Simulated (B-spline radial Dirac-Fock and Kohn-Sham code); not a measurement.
**Auger decay of the K hole in Ds⁵⁺**

System: Ds⁵⁺, configuration [Rn] 5f14 6d5 (predicted ground configuration).

Model: one-electron (LDA, Dirac) transition rates at Dirac-Fock energies. Program: a radial finite-basis atomic code. Kinetic energies are configuration averages from the vacuum level; the two-hole energies are estimated from single-hole states. The rates lack the Breit term, which in heavy atoms raises K-L1L1 and K-L1L2.

| transition | kinetic energy (eV) | width (meV) | share (%) |
| --- | --- | --- | --- |
| K-L1L1 | 107527.6 | 403 | 12.7 |
| K-L1L2 | 108594.3 | 765 | 24.1 |
| K-L1L3 | 118342.8 | 203 | 6.4 |
| K-L2L3 | 119331.3 | 400 | 12.6 |
| K-L3L3 | 129052.8 | 90.3 | 2.8 |
| K-L1M1 | 134728.5 | 169 | 5.3 |
| K-L1M2 | 135202.7 | 184 | 5.8 |
| K-L2M1 | 135782.1 | 129 | 4.1 |
| K-L1M3 | 137585.0 | 54.6 | 1.7 |
| K-L2M3 | 138648.2 | 92.5 | 2.9 |
| K-L1N1 | 141886.9 | 47.8 | 1.5 |
| K-L1N2 | 142123.0 | 52.1 | 1.6 |
| K-L2N1 | 142956.4 | 34.2 | 1.1 |
| K-L3M1 | 145453.6 | 31.5 | 1.0 |
| K-L3M2 | 145938.1 | 70.9 | 2.2 |
| K-L3M3 | 148321.7 | 41.5 | 1.3 |

The listed channels hold 87 % of the non-radiative rate. Summed by principal shells, of 3.18 eV in all: KLL 59.3 %, KLM 25.8 %, KLN 7.2 %, KMM 2.7 %, KLO 2.1 %, KMN 1.5 %.

Values without a named source are computed, but for edge energies of neutral atoms, which are taken from tables.
